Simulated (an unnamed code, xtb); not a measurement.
Species: silicon monosulfide triplet, SiS, charge 0, multiplicity 3. SMILES: [Si]=S

Atoms: Si1, S2. Bonds: Si1-S2.

Optimised bond lengths (Å) and angles (degrees) at several levels: GFN2-xTB with xtb; HF/def2-TZVP with the unnamed code; r2SCAN/def2-TZVP with the unnamed code; B3LYP-D3(BJ)/def2-TZVP with the unnamed code; MP2/def2-TZVP with the unnamed code.

| coordinate | GFN2-xTB | HF/def2-TZVP | r2SCAN/def2-TZVP | B3LYP-D3(BJ)/def2-TZVP | MP2/def2-TZVP |
|---|---|---|---|---|---|
| Si1-S2 | 2.099 | 2.174 | 2.178 | 2.192 | 2.173 |
